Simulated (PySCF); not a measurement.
Solvent effects on NMR parameters

Geometry:
```
atom   x (Å)   y (Å)   z (Å)
  C1  -2.282  -1.064  -0.491
  B2  -1.310   0.170  -0.338
  C3  -1.938   1.615  -0.451
  N4   0.118  -0.015  -0.101
  B5   0.749  -1.298  -0.332
  N6   2.146  -1.446  -0.100
  B7   2.971  -0.387   0.377
  N8   2.327   0.862   0.613
  B9   0.940   1.077   0.377
 H10  -1.978  -1.969   0.052
 H11  -3.311  -0.797  -0.203
 H12  -2.329  -1.337  -1.562
 H13  -2.859   1.605  -1.055
 H14  -2.243   1.936   0.563
 H15  -1.261   2.390  -0.834
 H16   0.123  -2.244  -0.742
 H17   2.566  -2.347  -0.286
 H18   4.155  -0.540   0.572
 H19   2.877   1.638   0.957
 H20   0.472   2.165   0.605
```

GIAO PBE0/pcSseg-1 in PySCF on one PBE0-D3(BJ)/def2-SVP conformer, non-relativistic, equivalent nuclei averaged. Solvents enter as an IEF-PCM continuum (chloroform with ε = 4.7) around the gas-phase geometry. Shifts are referred to TMS, BF3·OEt2 computed in the same medium.

Gas phase, δ in ppm: C1/C3 12.0, B2 65.0, B5/B9 30.8, B7 28.1, H17/H19 5.80, H16/H20 5.21, H18 4.79, H10/H11/H12/H13/H14/H15 0.86. Dipole moment 0.95 D.

Task: How does each δ change in the continuum?

Result: 
```
                  atoms                                                 environment  Δδ, chloroform
                  C1/C3                                   methyl carbon bonded to B            +0.2
                     B2                                      boron bonded to 2 C, N            +0.4
                  B5/B9                boron bonded to 2 N, H, in a 6-membered ring            +0.4
                     B7                boron bonded to 2 N, H, in a 6-membered ring            +0.5
                H17/H19  hydrogen on a nitrogen bonded to 2 B, in a 6-membered ring           +0.40
                H16/H20     hydrogen on a boron bonded to 2 N, in a 6-membered ring           -0.05
                    H18     hydrogen on a boron bonded to 2 N, in a 6-membered ring           -0.04
H10/H11/H12/H13/H14/H15                     hydrogen on a methyl carbon bonded to B           -0.01
```

Changes are relative to the gas phase. The dipole moment becomes 1.10 D in chloroform.

Task: Which nuclei move most (in ppm), and what does the model miss?

Result: B7 (boron bonded to 2 N, H, in a 6-membered ring, +0.5 ppm) in chloroform. A continuum only polarises the solute; specific hydrogen bonds, the anisotropy of aromatic solvents and changes of geometry or conformer are outside it.

Timing: of two timed runs behind this (PBE0/pcSseg-1 NMR shielding; inputs of 20 atoms), the shorter took 89 s of wall time and the longer 1.9 min, on one thread of Intel Xeon at 2.5 GHz. The hosts were shared with other jobs, which can slow a run.
